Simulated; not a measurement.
The gradient vanishes at this geometry of trisilylamine.

```xyz
13

Si     0.3209     1.6566     0.2784
N     -0.0095    -0.0319     0.0196
Si    -1.6380    -0.5136    -0.3459
Si     1.3142    -1.1557     0.0698
H     -0.6564     2.4668    -0.4959
H      0.2132     2.0281     1.7144
H      1.6994     1.9618    -0.1880
H     -1.9594    -0.3541    -1.7903
H     -1.8187    -1.9403     0.0247
H     -2.5804     0.3347     0.4316
H      2.2937    -0.7009     1.0925
H      0.7999    -2.5025     0.4261
H      2.0215    -1.2488    -1.2365
```
Charge 0, spin multiplicity 1.

### Question
Is this stationary point a minimum or a saddle point for PBE0/def2-TZVP, restricted? Give the evidence from the Hessian.

### Answer
First-order saddle, 71i cm⁻¹. Vibrational wavenumbers (cm⁻¹): 71i, 75, 98, 155, 170, 191 (the lowest ones). The lowest imaginary mode moves mainly H12, H9, H13, H5, H7. Stepping along it and relaxing lowers the energy by 0.021 eV: the bonds are kept (that point against this one: another conformation, H–Si–N–Si torsions 0/60° against 26/28/29/35/37°), and the point group is then C3h (minimum).
